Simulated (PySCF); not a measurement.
Job file and geometry (Å, from GFN2-xTB) of an NMR shielding run on `C[C@@H]1C[C@H](C)[AsH2+][GaH2-]1`, C₅H₁₄AsGa, PySCF 2.14.0, density-fitted response routines, GIAO PBE0/pcSseg-1 NMR shielding, non-relativistic, gas phase; density fitting, a coarse starting grid and PySCF grid level 2 are the driver's defaults:

```
$ OMP_NUM_THREADS=1 python probes_run.py task.json out

{"job": {"kind": "nmr", "xc": "PBE0", "basis": "pcSseg-1"}, "charge": 0, "multiplicity": 1}
C     -2.391465    -0.684391     1.116052
C     -1.320611    -0.601867     0.018286
C      0.078880    -0.518703     0.644380
C      1.159309    -0.215502    -0.398950
C      2.558751    -0.512238     0.131077
As     0.965409     1.679263    -0.985444
Ga    -1.699453     1.036349    -1.163860
H     -3.375789    -0.859124     0.674395
H     -2.434661     0.256198     1.672474
H     -2.180833    -1.490061     1.822776
H     -1.362052    -1.535327    -0.567121
H      0.315520    -1.462797     1.150334
H      0.091249     0.271798     1.409859
H      0.970926    -0.843363    -1.283480
H      3.315628    -0.271072    -0.618085
H      2.657618    -1.565501     0.393388
H      2.756422     0.083926     1.024011
H      1.809997     2.251614     0.122602
H      2.164587     1.668184    -1.892603
H     -2.355314     2.319016    -0.526803
H     -1.733037     1.010541    -2.743762
```

Q: Write the output of this run.

A: 
```
coarse grid: 75256 points
cycle   1  E = -4358.3047481251  dE = -9.379e-01  |g| = 1.219e+00  |ddm| = 4.162e+00
cycle   2  E = -4358.2324465016  dE =  7.230e-02  |g| = 1.296e+00  |ddm| = 1.334e+00
cycle   3  E = -4358.4191340310  dE = -1.867e-01  |g| = 1.718e-01  |ddm| = 9.375e-01
cycle   4  E = -4358.4243609173  dE = -5.227e-03  |g| = 5.691e-02  |ddm| = 2.026e-01
cycle   5  E = -4358.4251145713  dE = -7.537e-04  |g| = 1.307e-02  |ddm| = 6.145e-02
cycle   6  E = -4358.4251497651  dE = -3.519e-05  |g| = 2.439e-03  |ddm| = 1.419e-02
cycle   7  E = -4358.4251506640  dE = -8.989e-07  |g| = 7.055e-04  |ddm| = 2.889e-03
final grid: 157616 points
cycle   8  E = -4358.4250736462  dE = -6.821e-08  |g| = 1.022e-03  |ddm| = 3.779e-03
cycle   9  E = -4358.4250733816  dE =  2.646e-07  |g| = 1.500e-03  |ddm| = 2.412e-03
cycle  10  E = -4358.4250738991  dE = -5.176e-07  |g| = 8.700e-05  |ddm| = 1.369e-03
cycle  11  E = -4358.4250739010  dE = -1.858e-09  |g| = 2.022e-05  |ddm| = 9.929e-05
cycle  12  E = -4358.4250739011  dE = -8.004e-11  |g| = 3.500e-06  |ddm| = 2.486e-05
converged SCF energy = -4358.4250739011

GIAO shielding tensors (ppm)
atom      isotropic    diamagn.    paramagn.     s11        s22        s33       span
  0 C      164.153     245.204     -81.051    152.346    155.568    184.547     32.201
  1 C      153.501     248.177     -94.676    133.884    157.412    169.207     35.323
  2 C      135.974     249.076    -113.102    108.102    137.626    162.194     54.092
  3 C      143.548     248.971    -105.423    122.066    149.909    158.668     36.602
  4 C      156.011     245.280     -89.269    134.682    148.034    185.318     50.636
  5 As    1581.518    2878.390   -1296.872   1387.854   1517.037   1839.662    451.808
  6 Ga    1393.002    2636.320   -1243.318   1267.892   1432.195   1478.920    211.028
  7 H       30.157      28.147       2.009     25.025     27.634     37.810     12.785
  8 H       30.294      29.619       0.675     25.663     29.422     35.796     10.134
  9 H       30.255      29.057       1.198     25.384     27.642     37.739     12.356
 10 H       30.020      32.508      -2.488     26.234     28.612     35.216      8.982
 11 H       29.659      33.439      -3.779     24.541     29.550     34.886     10.344
 12 H       30.420      33.823      -3.403     27.180     30.472     33.607      6.427
 13 H       29.711      33.409      -3.698     25.922     29.079     34.132      8.209
 14 H       29.950      29.612       0.339     24.458     28.365     37.027     12.569
 15 H       29.935      29.452       0.483     24.606     27.050     38.148     13.542
 16 H       30.308      30.377      -0.069     26.668     28.327     35.928      9.260
 17 H       28.585      31.206      -2.621     22.109     23.905     39.740     17.632
 18 H       28.006      30.793      -2.786     21.272     22.810     39.937     18.665
 19 H       26.492      27.913      -1.421     20.307     22.604     36.566     16.260
 20 H       26.185      27.848      -1.662     19.513     22.513     36.531     17.018
```

Relativistic effects, spin–orbit coupling among them, are left out; they matter for As, Ga and for the light atoms bonded to it.

Size and cost of the density-fitted run: 237 basis functions, 120 s wall time on 1 thread of an Arm Neoverse N1, shared host; peak memory 1.1 GiB.
